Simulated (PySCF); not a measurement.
# Core-level binding energies of Cu(CNMe)F

Compound: Cu(CNMe)F, C₂H₃CuFN (singlet state).
Bonds: Cu1–C2, Cu1–F8, C2–N3, N3–C4. Hydrogens: H5, H6, H7 on C4.

Theory: delta-SCF UKS SCAN, pcX-2 on the ionised atom (unc-x2c-TZVPall on a metal), pcseg-1 elsewhere, spin-free X2C (PySCF 2.14.0). Each binding energy is the total energy of the core-ionised species, with the hole localised on one atom, minus that of the ground state; both are solved self-consistently, so orbital relaxation is included.

**Question.** List the computed XPS lines with their assignment.

**Answer.** 
```csv
atom(s),environment,level,binding energy (eV),2p1/2 (eV),above the level's lowest (eV),count
Cu1,copper bonded to C and F,Cu 2p3/2,938.63,959.28,0.00,1
F8,fluorine bonded to Cu,F 1s,688.58,–,0.00,1
N3,nitrogen bonded to 2 C,N 1s,406.92,–,0.00,1
C4,carbon bonded to N and 3 H,C 1s,293.86,–,+0.99,1
C2,carbon bonded to Cu and N,C 1s,292.87,–,0.00,1
```

The listed C 1s values span 0.99 eV, from C2 (bonded to N and Cu) to C4 (bonded to N and 3 H).

**Question.** Which photon wavelength matches the N 1s of N3 threshold?

**Answer.** λ = hc/E = 12398.42 eV Å / 406.92 eV = 30.469 Å.

Spin–orbit and ligand-field terms were added within each 2p shell after the spin-free SCF. 2p1/2 minus 2p3/2 (ligand field included): Cu 20.65 eV. Satellites of the metal's 2p lines aren't described. Geometry: PBE0-D3(BJ)/def2-SVP; no solvent, vibrations or thermal averaging. Metal 2p energies of this one-determinant scheme are less reliable than its 1s energies.

The run took 62 s on one thread, AMD EPYC (x86_64), on a shared host, and the process peaked at 0.49 GiB of memory.
